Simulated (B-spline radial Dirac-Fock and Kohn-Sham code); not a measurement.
# L-shell conversion coefficients of Po against transition energy

The computed values come from an atomic code on a B-spline grid: a Dirac-Hartree-Slater potential of the neutral atom with a Latter tail (no hole, which puts coefficients of high multipoles low close above an edge), finite nucleus with surface currents. Subshells within 1 keV of threshold and pair formation are left out.

| energy (keV) | E2 | E5 | M1 | M2 | M4 | M5 |
| --- | --- | --- | --- | --- | --- | --- |
| 20 | 13200 | 4.64e+08 | 187 | 37800 | 6.78e+08 | 1.95e+10 |
| 20.3 | 12300 | 4.46e+08 | 179 | 35200 | 6.06e+08 | 1.76e+10 |
| 20.4 | 12000 | 4.40e+08 | 176 | 34400 | 5.84e+08 | 1.70e+10 |
| 20.5 | 11700 | 4.34e+08 | 174 | 33600 | 5.63e+08 | 1.64e+10 |
| 22.6 | 7190 | 3.09e+08 | 130 | 21100 | 2.71e+08 | 8.14e+09 |
| 23.2 | 6310 | 2.77e+08 | 120 | 18700 | 2.23e+08 | 6.72e+09 |
| 25.7 | 3800 | 1.72e+08 | 88.6 | 11500 | 1.04e+08 | 3.14e+09 |
| 50 | 143 | 3.03e+06 | 12.4 | 533 | 800000 | 1.84e+07 |
| 50.6 | 135 | 2.80e+06 | 11.9 | 505 | 735000 | 1.68e+07 |
| 52.4 | 114 | 2.21e+06 | 10.8 | 431 | 573000 | 1.28e+07 |
| 100 | 5.19 | 25600 | 1.63 | 25.9 | 6690 | 90800 |
| 200 | 0.232 | 217 | 0.225 | 1.60 | 86.0 | 634 |
| 243 | 0.103 | 59.9 | 0.130 | 0.770 | 27.9 | 173 |
| 277 | 0.0612 | 25.7 | 0.0907 | 0.478 | 13.4 | 74.2 |
| 303 | 0.0433 | 14.5 | 0.0708 | 0.346 | 8.25 | 42.1 |
| 422 | 0.0132 | 1.94 | 0.0286 | 0.111 | 1.50 | 5.79 |
| 494 | 0.00791 | 0.791 | 0.0187 | 0.0659 | 0.702 | 2.40 |
| 500 | 0.00762 | 0.740 | 0.0181 | 0.0633 | 0.663 | 2.24 |
| 642 | 0.00365 | 0.196 | 0.00931 | 0.0288 | 0.215 | 0.606 |
| 807 | 0.00200 | 0.0645 | 0.00509 | 0.0144 | 0.0825 | 0.200 |
| 1000 | 0.00119 | 0.0251 | 0.00291 | 0.00775 | 0.0358 | 0.0769 |
| 1440 | 0.000540 | 0.00621 | 0.00113 | 0.00284 | 0.00988 | 0.0178 |
| 1720 | 0.000376 | 0.00342 | 0.000711 | 0.00177 | 0.00556 | 0.00938 |
| 2000 | 0.000279 | 0.00214 | 0.000481 | 0.00120 | 0.00349 | 0.00562 |
| 2020 | 0.000273 | 0.00208 | 0.000469 | 0.00117 | 0.00339 | 0.00543 |
| 2200 | 0.000232 | 0.00162 | 0.000376 | 0.000939 | 0.00263 | 0.00412 |

**Question.** How fast do they fall between 2000 and 2200 keV?

**Answer.** As powers of the energy: E2 E^-1.95, E5 E^-2.94, M1 E^-2.59, M2 E^-2.56, M4 E^-2.97, M5 E^-3.26.
